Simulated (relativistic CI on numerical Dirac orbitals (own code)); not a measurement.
## Calculated levels, Fr⁷⁷⁺

Computed by Dirac-Coulomb-Breit CI, separate exchange-only KLI orbitals for each configuration, model QED (radiative potential, 1s self-energy scaled to tabulated hydrogen-like ionisation energies), unscaled Slater integrals (own radial code, finite nucleus).

Configurations in the expansion (outside the closed core 1s2): 2s²2p⁶, 2s²2p⁵3s, 2s²2p⁵3p, 2s²2p⁵3d, 2s2p⁶3s, 2s2p⁶3p, 2s2p⁶3d, 2s²2p⁵4s, 2s²2p⁵4p, 2s²2p⁵4d, 2s²2p⁵4f, 2s²2p⁴3s², 2s²2p⁴3s3p, 2s²2p⁴3s3d, 2s²2p⁴3p², 2s2p⁶4s. Levels of other configurations are missing.

| No. | Configuration | Term | J | E (eV) | % | Landé g | Lifetime (s) |
| --- | --- | --- | --- | --- | --- | --- | --- |
| 1 | 2s²2p⁶ | ¹S | 0 | 0.0 | 100 |  |  |
| 2 | 2s²2p⁵3s | ³P° | 2 | 11526.5 | 100 | 1.456 | 5.10e-11 |
| 3 | 2s²2p⁵3s | ¹P° | 1 | 11537.3 | 66 | 1.113 | 2.83e-15 |
| 4 | 2s²2p⁵3p | ³P | 1 | 11721.4 | 50 | 1.456 | 4.31e-12 |
| 5 | 2s²2p⁵3p | ³D | 2 | 11722.2 | 50 | 1.122 | 3.88e-13 |
| 6 | 2s²2p⁵3p | ³D | 3 | 12547.9 | 100 | 1.299 | 1.24e-13 |
| 7 | 2s²2p⁵3p | ¹P | 1 | 12548.8 | 56 | 1.291 | 1.27e-13 |
| 8 | 2s²2p⁵3p | ³P | 2 | 12564.7 | 67 | 1.299 | 9.11e-14 |
| 9 | 2s²2p⁵3p | ¹S | 0 | 12637.4 | 64 |  | 9.57e-14 |
| 10 | 2s²2p⁵3d | ³P° | 0 | 12744.2 | 100 |  | 1.75e-13 |
| 11 | 2s²2p⁵3d | ³F° | 3 | 12754.6 | 54 | 1.032 | 1.69e-13 |
| 12 | 2s²2p⁵3d | ³P° | 1 | 12756.2 | 61 | 1.095 | 3.43e-15 |
| 13 | 2s²2p⁵3d | ³D° | 2 | 12766.1 | 54 | 1.038 | 1.64e-13 |
| 14 | 2s²2p⁵3d | ³F° | 4 | 12933.5 | 100 | 1.220 | 2.59e-12 |
| 15 | 2s²2p⁵3d | ¹D° | 2 | 12943.1 | 48 | 1.184 | 1.13e-12 |
| 16 | 2s²2p⁵3d | ³D° | 3 | 12955.2 | 71 | 1.210 | 2.41e-12 |
| 17 | 2s²2p⁵3d | ¹P° | 1 | 12989.3 | 63 | 1.041 | 1.79e-16 |
| 18 | 2s²2p⁵3s | ³P° | 0 | 14501.0 | 100 |  | 3.41e-12 |
| 19 | 2s²2p⁵3s | ³P° | 1 | 14504.4 | 66 | 1.283 | 1.10e-14 |
| 20 | 2s²2p⁵3p | ³D | 1 | 14687.8 | 74 | 0.616 | 3.11e-12 |
| 21 | 2s²2p⁵3p | ³P | 0 | 14753.0 | 64 |  | 8.82e-13 |
| 22 | 2s2p⁶3s | ³S | 1 | 15129.9 | 99 | 1.948 | 9.00e-15 |
| 23 | 2s2p⁶3s | ¹S | 0 | 15177.6 | 100 |  | 9.53e-15 |
| 24 | 2s2p⁶3p | ³P° | 1 | 15329.0 | 67 | 1.284 | 8.89e-16 |
| 25 | 2s2p⁶3p | ³P° | 0 | 15330.4 | 100 |  | 8.97e-15 |
| 26 | 2s²2p⁵3p | ³D | 2 | 15527.6 | 50 | 1.133 | 8.63e-14 |
| 27 | 2s²2p⁵3p | ³P | 1 | 15529.1 | 50 | 1.493 | 1.06e-13 |
| 28 | 2s²2p⁵3d | ³F° | 2 | 15729.6 | 75 | 0.733 | 1.59e-13 |
| 29 | 2s²2p⁵3d | ³D° | 1 | 15756.5 | 49 | 0.826 | 2.87e-16 |
| 30 | 2s²2p⁵3d | ³P° | 2 | 15917.3 | 47 | 1.278 | 7.64e-13 |

Energies count from the lowest computed level; ° marks odd parity; lifetimes are radiative, by E1, M1, E2, M2 decay to levels of this space only.

The mean weight of the leading LS term, summed over parents, in these 30 levels is 71 %, and that of the leading jj configuration (from the same eigenvectors) 100 %, so jj coupling describes them better and the LS labels are nominal.

At this charge energies of transitions that change n are usually good to better than 1 %, and those within a shell (Δn = 0) to a few per cent.

LS names give the leading component of a level, which can be under half, so a name can repeat, a term be missing and a line seem to break the LS rules.

Run time: the calculation behind this needed 0.46 s (wall time) on one thread (processor not recorded).
